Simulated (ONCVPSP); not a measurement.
# Logarithmic derivatives: U (Z = 92), ONCV

| Property | Result |
| --- | --- |
| Element | uranium (U) |
| Generator | ONCVPSP 4.0.1 |
| Type | optimised norm-conserving Vanderbilt (ONCV) |
| Functional | revPBE |
| Relativity | scalar-relativistic |
| Frozen core | [Xe] 4f14 5d10 |
| Valence charge | 14 |
| Reference configuration | 5f3 6s2 6p6 6d1 7s1 7p1 |
| Partial waves | 6s+7s: rc 2.75 bohr, ncon 4, nbas 8, qcut 3.3 1/bohr, 2 projectors; 6p+7p: rc 2.90 bohr, ncon 5, nbas 9, qcut 4.4 1/bohr, 2 projectors; 6d: rc 2.50 bohr, ncon 5, nbas 9, qcut 3.2 1/bohr, 1 projector; 5f: rc 1.70 bohr, ncon 3, nbas 8, qcut 9.3 1/bohr, local |
| Local potential | the f channel |
| Core correction | Teter function, fcfact 1.75, rcfact 1.35 |

The phase is arctan(r·R′/R) of the radial function R(r), unwrapped; energies in Ha, scanned from -3 to 5 Ha. A pole is an energy at which the radial function vanishes at the test radius. The pseudo phase is shifted by a multiple of π to meet the all-electron one at the reference energy, and phase errors are pseudo minus all-electron; the curves can meet again beyond the range given. Levels narrower than the energy grid can be missing from the lists of poles.

```csv
channel,radius (bohr),reference energy (Ha),"poles, all-electron","poles, pseudo",unbroken range about the reference energy with phases within 0.05 rad,phase error 1 Ha above the reference energy (rad)
s,2.79,-0.18,"-1.75, 1.71","-1.75, 1.63, 4.51",below 2.3,-0.003
p,2.94,-0.06,"-0.76, 2.28","-0.76, 2.30",below 3.9,+0.004
d,2.53,-0.12,0.94,"0.48, 1.20",below 0.4,-3.075
f,1.73,-0.17,0.66,0.72,below 1.5,+0.021
```

Note: ghosts flagged at negative energy: s at -83.3 eV; GHOST(+) flagged for p at 1.53 eV, d at 14.7 eV. A true bound ghost makes a file unfit for plane-wave use.

Phases in the d channel:

```tsv
E (Ha)	all-electron	pseudo
-2.98	1.364	1.361
-2.54	1.338	1.335
-2.10	1.301	1.298
-1.66	1.243	1.238
-1.22	1.133	1.126
-0.78	0.848	0.835
-0.34	-0.258	-0.267
0.10	-1.207	-1.213
0.54	-1.460	-1.938
0.98	-1.579	-4.662
1.42	-1.670	-4.755
1.86	-1.779	-4.837
2.30	-2.000	-4.952
2.74	-2.916	-5.231
3.18	-4.178	-6.498
3.62	-4.462	-7.437
4.06	-4.567	-7.645
4.50	-4.625	-7.732
4.94	-4.665	-7.784
```

The phases are scanned on a grid, which can step over a narrow ghost, so a range of agreement may be shorter than given.

The ONCVPSP run behind this took 4.8 s (wall time) on one thread (processor not recorded).
